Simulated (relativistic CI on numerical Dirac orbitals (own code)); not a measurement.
## Radial parameters of Am93+

Method of calculation: Dirac-Coulomb-Breit CI, KLI orbitals optimised for each configuration, model QED (radiative potential, 1s self-energy scaled to tabulated hydrogen-like ionisation energies), unscaled Slater integrals (own radial code, finite nucleus).

Slater integrals F^k, G^k are unscaled and averaged over j, outside the closed core (none); ζ comes from projecting the Hamiltonian with its Breit term on Σ l·s of the shell.

- 1s2s: G^0(1s,2s) = 803980 cm⁻¹; <r>(1s) = 0.0129, <r^2>(1s) = 0.0002344, <r>(2s) = 0.05129, <r^2>(2s) = 0.003177 (bohr units).
- 1s2p: G^1(1s,2p) = 964140, ζ(2p) = 2.7499e+07 cm⁻¹; <r>(1s) = 0.0129, <r^2>(1s) = 0.0002344, <r>(2p) = 0.04727, <r^2>(2p) = 0.002763 (bohr units).
- 1s3s: G^0(1s,3s) = 204960 cm⁻¹; <r>(1s) = 0.01289, <r^2>(1s) = 0.0002341, <r>(3s) = 0.122, <r^2>(3s) = 0.01717 (bohr units).

Averages of the first 10 configurations, taken without configuration mixing, which lowers the lowest level and can move excited configurations by several eV; other configurations of the list can lie among them:

```tsv
Configuration	Parity	States	Average energy above the lowest level (eV)
1s²	even	1	1
1s2s	even	4	103539
1s2p	odd	12	107056
1s3s	even	4	124289
1s3p	odd	12	125333
1s3d	even	20	126075
1s4s	even	4	131307
1s4p	odd	12	131741
1s4d	even	20	132052
1s4f	odd	28	132161
```

A run of the calculation behind this took 1.5 s on one thread (processor not recorded).
